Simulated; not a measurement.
Results of a calculation; reference values are marked as such.
All-electron atom: Ca2+ in [Ar]. Code: a radial shooting solver on a logarithmic mesh with Libxc functionals. Model: non-relativistic Kohn-Sham, LDA (Slater exchange, Perdew-Wang correlation), spin-unpolarised, spherical densities, point nucleus.

Local quantities along the radius. ELF = 1/(1 + alpha^2) is the electron localisation function; alpha = (tau - tau_W)/tau_unif compares the Pauli kinetic energy density with that of the uniform gas; -r V(r) is the screened charge that the Kohn-Sham potential presents (atomic units); 4 pi r^2 rho is in e/bohr.

r (bohr)	ELF	alpha	-r V(r)	4 pi r^2 rho
0.002871	1.000	0.01255	19.82	0.4886
0.003739	1.000	0.01314	19.77	0.8003
0.004868	1.000	0.01396	19.69	1.297
0.006339	1.000	0.01512	19.60	2.074
0.008254	1.000	0.01676	19.48	3.257
0.01075	1.000	0.01919	19.32	5.000
0.014	0.999	0.02289	19.11	7.448
0.01822	0.999	0.02883	18.85	10.67
0.02373	0.998	0.03897	18.51	14.55
0.0309	0.997	0.05768	18.08	18.60
0.04024	0.991	0.09580	17.56	21.93
0.05239	0.968	0.1825	16.92	23.39
0.06822	0.863	0.3988	16.16	22.31
0.08883	0.545	0.9145	15.27	19.43
0.1157	0.277	1.617	14.24	17.20
0.1506	0.320	1.457	13.09	18.17
0.1961	0.613	0.7953	11.84	22.02
0.2554	0.816	0.4754	10.51	24.48
0.3325	0.847	0.4250	9.183	21.16
0.433	0.634	0.7601	7.906	13.25
0.5638	0.142	2.458	6.681	7.067
0.7342	0.246	1.752	5.571	6.300
0.956	0.796	0.5068	4.580	7.658
1.245	0.886	0.3581	3.737	6.684
1.621	0.824	0.4625	3.134	3.662
2.111	0.566	0.8757	2.743	1.210
2.748	0.143	2.443	2.463	0.2225
3.579	0.009	10.80	2.247	0.01993
4.66	0.000	84.96	2.100	0.0007211

On this mesh the ELF has minima near r = 0.13, 0.64 bohr, which separate the shells, and maxima near 0.29 (0.85), 1.2 (0.89).

The calculation behind this took 0.06 s on one thread of Arm Neoverse V2. The host was shared, so the time is rough.
